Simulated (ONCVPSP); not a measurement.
**americium (Am), ONCV: configuration errors across variants**

| Property | Result |
| --- | --- |
| Element | americium (Am) |
| Generator | ONCVPSP 4.0.1 |
| Type | optimised norm-conserving Vanderbilt (ONCV) |
| Functional | PBE |
| Relativity | fully relativistic |
| Frozen core | [Xe] 4f14 5d10 |
| Valence charge | 17 |
| Reference configuration | 5f7 6s2 6p6 7s2 |
| Partial waves | 6s+7s: rc 2.15 bohr, ncon 4, nbas 7, qcut 5.8 1/bohr, 2 projectors; 6p: rc 2.95 bohr, ncon 5, nbas 9, qcut 5 1/bohr, 2 projectors, debl 0.4 Ha; d scattering state at 0.26 Ha: rc 2.25 bohr, ncon 4, nbas 9, qcut 3.8 1/bohr, 2 projectors, debl 0.9 Ha; 5f: rc 1.10 bohr, ncon 4, nbas 8, qcut 10.6 1/bohr, 2 projectors, debl 3.7 Ha |
| Local potential | polynomial inside 0.70 bohr (lpopt 4, dvloc0 0 Ha) |
| Core correction | Teter function, fcfact 3.25, rcfact 1.55 |

Open shells are filled in proportion to 2j + 1.

In the p channel the program set the typed energies aside and used -0.749, 0.250 Ha (j = l + 1/2; the other j can differ). In the d channel the program set the typed energies aside and used 0.050, 0.950 Ha (j = l + 1/2; the other j can differ).

All-electron excitation energies from the reference (eV): (1) 5f7 6s2 6p6 7s1 6.415; (2) 5f7 6s2 6p6 7s0 18.301; (3) 5f7 6s2 6p6 6d1 7s0 8.780.

A true bound ghost makes a file unfit for plane-wave use even where its test errors are small: the radial tests pick states by their node count and pass the ghost by.

Errors AE − PS in meV (a dash: test not solved or not reliable):

| change | (1) | (2) | (3) | bound ghosts | GHOST(+) flags above zero |
| --- | --- | --- | --- | --- | --- |
| base | +1.5 | +0.2 | -5.4 | s, p3/2, d5/2, p1/2, d3/2 | s, f5/2 |
| f: debl 0.15 | +1.5 | +0.2 | -5.4 | s, p3/2, d5/2, f7/2, p1/2, d3/2, f5/2 | s |
| f: debl 0.3 | +1.5 | +0.2 | -5.4 | s, p3/2, d5/2, f7/2, p1/2, d3/2, f5/2 | s |
| f: debl 0.65 | +1.5 | +0.2 | -5.4 | s, p3/2, d5/2, p1/2, d3/2, f5/2 | s, f7/2 |
| f: debl 1 | +1.5 | +0.2 | -5.4 | s, p3/2, d5/2, p1/2, d3/2 | s, f7/2, f5/2 |
| f: debl 1.35 | +1.5 | +0.2 | -5.4 | s, p3/2, d5/2, p1/2, d3/2 | s, f7/2, f5/2 |
| f: debl 2.15 | +1.5 | +0.2 | -5.4 | s, p3/2, d5/2, p1/2, d3/2 | s, f5/2 |
| f: debl 3 | +1.5 | +0.2 | -5.4 | s, p3/2, d5/2, p1/2, d3/2 | s, f5/2 |
| f: debl 5.4 | +1.5 | +0.2 | -5.4 | s, p3/2, d5/2, p1/2, d3/2 | s, f5/2 |

Q: Give the same row for: f: debl 0.45.

A: +1.5, +0.2, -5.4; bound ghosts: s, p3/2, d5/2, f7/2, p1/2, d3/2, f5/2; GHOST(+) flags above zero: s.

Time and hardware: 10 timed runs behind this took 10 to 11 s of wall time each (median 10 s), on one thread (processor not recorded).
